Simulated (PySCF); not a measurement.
Identify the unknown among the candidates.

All candidates are C6H9PS.

| technique | computed result |
| --- | --- |
| Triplet | lowest triplet excitation (Tamm–Dancoff): 3.64 eV [TDA wB97X-D/def2-SVPD] |
| Dipole | 1.02 D [wB97X-D/def2-SVPD] |
| Rotational structure | rotational constants A, B, C: 2.790, 1.076, 0.877 GHz [GFN2-xTB] |
| UV, first state | lowest singlet excitation: 5.13 eV (242 nm, f = 0.192) [TDDFT wB97X-D/def2-SVPD] |
| 1H NMR | chemical shifts (computed TMS as zero) by class: 7.28 (1 H), 7.26 (1 H), 7.25 (1 H), 1.34 (6 H) ppm [GIAO PBE0/pcSseg-1] |
| Polarisability | 112.4 au [wB97X-D/def2-SVPD] |
| NMR, other nuclei | isotropic shieldings of nuclei other than C and H, by class: 388 (1 P), 274 (1 S) ppm [GIAO PBE0/pcSseg-1] |
| 13C NMR | chemical shifts (computed TMS as zero) by class: 157.4 (1 C), 137.2 (1 C), 135.4 (1 C), 132.7 (1 C), 20.7 (2 C) ppm [GIAO PBE0/pcSseg-1] |

The electronic properties come from PySCF, for the isolated species, density fitting. Levels stand in brackets. One conformer (not necessarily the lowest) at the GFN2-xTB geometry, without solvent, vibrations or thermal averaging. GFN2-xTB frequencies show an imaginary mode (20i cm⁻¹), so this geometry is no minimum at that level. NMR classes are plain means over equivalent atoms (diastereotopic ones count apart unless rotation or inversion swaps them), as if these changed places fast.

Question: Which candidate is it?
A. `CP(C)c1cccs1`
B. `C#CP1CCSCC1`
C. `C=CC1=CC[P@H](=S)C1`
D. `C=CC1=C[P@@H](=S)CC1`
E. `CCPc1cccs1`

Answer: A. It is `CP(C)c1cccs1`. Numbering: `[CH3:1][P:2]([CH3:3])[c:4]1[cH:5][cH:6][cH:7][s:8]1`. 6 carbons fall into 5 classes; from least to most shielded: substituted aromatic carbon [C4] (157.4 ppm), aromatic CH carbon [C5] (137.2 ppm), aromatic CH next to a ring sulfur [C7] (135.4 ppm), aromatic CH carbon [C6] (132.7 ppm), chain sp3 carbon bound to phosphorus [C1/C3] (20.7 ppm, 2 C, up to 7.9 ppm apart in this geometry). Hydrogen classes from least to most shielded: 1 H on an aromatic CH carbon, C5 (7.28 ppm), 1 H on an aromatic CH carbon, C6 (7.26 ppm), 1 H on an aromatic CH next to a ring sulfur, C7 (7.25 ppm), 6 H on 2 like atoms (sp3 carbon bound to phosphorus), C1/C3 (1.34 ppm, a mean of values up to 0.5 ppm apart in this geometry). The other shieldings belong to: 388 ppm, phosphine phosphorus [P2]; 274 ppm, thiophene-type sulfur [S8]. The optimised geometry has point group C1 and is an asymmetric top.

The others, at the same levels:
- `C=CC1=C[P@@H](=S)CC1` fails: it has 6 carbon classes against 5; its computed 13C shifts are 162.7 (1 C), 143.0 (1 C), 134.7 (1 C), 127.7 (1 C), 38.0 (1 C), 31.5 (1 C) ppm, 1H shifts are 8.21 (1 H), 6.92 (1 H), 5.85 (1 H), 5.76 (1 H), 5.64 (1 H), 2.80 (1 H), 2.55 (1 H), 2.46 (1 H), 1.95 (1 H) ppm and rotational constant A is 4.126 GHz (against 2.790 GHz).
- `C=CC1=CC[P@H](=S)C1` fails: it has 6 carbon classes against 5; its computed 13C shifts are 146.7 (1 C), 142.4 (1 C), 134.6 (1 C), 123.5 (1 C), 43.4 (1 C), 39.6 (1 C) ppm, 1H shifts are 7.28 (1 H), 6.68 (1 H), 5.88 (1 H), 5.55 (1 H), 5.46 (1 H), 2.91 (1 H), 2.78 (1 H), 2.75 (1 H), 2.49 (1 H) ppm and rotational constant A is 3.536 GHz (against 2.790 GHz).
- `CCPc1cccs1` fails: it has 6 carbon classes against 5; its computed 13C shifts are 145.9 (1 C), 137.5 (1 C), 136.9 (1 C), 133.3 (1 C), 24.6 (1 C), 18.2 (1 C) ppm, 1H shifts are 7.29 (1 H), 7.27 (1 H), 7.19 (1 H), 4.03 (1 H), 1.50 (2 H), 1.03 (3 H) ppm and rotational constant A is 2.566 GHz (against 2.790 GHz).
- `C#CP1CCSCC1` fails: it has 4 carbon classes against 5; its computed 13C shifts are 107.7 (1 C), 87.6 (1 C), 32.2 (2 C), 28.5 (2 C) ppm, 1H shifts are 3.12 (4 H), 2.76 (1 H), 1.86 (4 H) ppm and rotational constant A is 2.151 GHz (against 2.790 GHz).

Each candidate is one conformer, not necessarily the lowest. Dipoles, sizes and rotational constants follow the conformer. The torsions of the flexible species, by atom-mapped SMILES:
- `[CH3:1][P:2]([CH3:3])[c:4]1[cH:5][cH:6][cH:7][s:8]1`: C1–P2–C4–C5 83°
- `[CH3:1][CH2:2][PH:3][c:4]1[cH:5][cH:6][cH:7][s:8]1`: C1–C2–P3–C4 -48°, C2–P3–C4–C5 -81°

The conformers of `C=CC1=C[P@@H](=S)CC1`, `C=CC1=CC[P@H](=S)C1` and `C#CP1CCSCC1` aren't listed.

Cost: 10 timed runs behind this (inputs of 17 atoms) took 27 s to 1.9 min of wall time each (median 58 s), on one thread of various AMD EPYC, Arm Neoverse and Intel Xeon processors (where recorded). Among them: TDDFT wB97X-D/def2-SVPD (2 runs), 27 s to 1.7 min each; PBE0/pcSseg-1 NMR shielding (5 runs), 38 s to 1.9 min each. Each time covers all that its run computed. Some hosts were shared, so the times are rough.
